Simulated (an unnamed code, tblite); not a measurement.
Cost and result up the ladder for In(CNMe)H3 (C₂H₆InN) (10 atoms). The state is a singlet with charge 0. Geometry: r2SCAN-D4/def2-SVP.

```xyz
10

In    1.2843   -2.2980   -0.1614
C     0.1165   -0.2068   -0.0168
N    -0.4530    0.8102    0.0570
C    -1.1401    2.0400    0.1434
H    -0.9456    2.6369   -0.7593
H    -0.7948    2.5956    1.0272
H    -2.2205    1.8552    0.2305
H     0.7456   -2.9381    1.3622
H     2.8869   -1.6335   -0.2652
H     0.5207   -2.8615   -1.6176
```

The unnamed code on 4 threads of Arm Neoverse V2 on a shared host; xTB runs through tblite. Times are rough, summed over both states, and most runs start from the orbitals of an earlier one. PBE0-D4/def2-TZVP serves as the yardstick here, not as an exact answer. The other state is a doublet.

In the def2 sets In takes a core potential; there is no spin–orbit coupling. The xTB rows come from tblite.

Run but left out: PBE-D4/def2-TZVP (charge +1 doublet: an occupied level 0.18 eV above an empty one).

Raw xTB energies of ions are shifted by several eV.

```json
{"level": "GFN1-xTB", "functions": "33", "vertical IE (eV)": "13.81", "difference from PBE0-D4/def2-TZVP (eV)": "4.55"}
{"level": "PBE0-D4/def2-TZVP (with forces)", "functions": "179", "vertical IE (eV)": "9.26", "difference from PBE0-D4/def2-TZVP (eV)": "0.00"}
{"level": "r2SCAN-D4/def2-TZVP", "functions": "179", "vertical IE (eV)": "9.14", "difference from PBE0-D4/def2-TZVP (eV)": "-0.12"}
{"level": "GFN2-xTB", "functions": "27", "vertical IE (eV)": "13.46", "difference from PBE0-D4/def2-TZVP (eV)": "4.20"}
```

Problem. Estimate how long each takes.

Solution. PBE0-D4/def2-TZVP (with forces) 11 s; r2SCAN-D4/def2-TZVP 16 s. On shared hardware such times vary by a factor of up to 3.
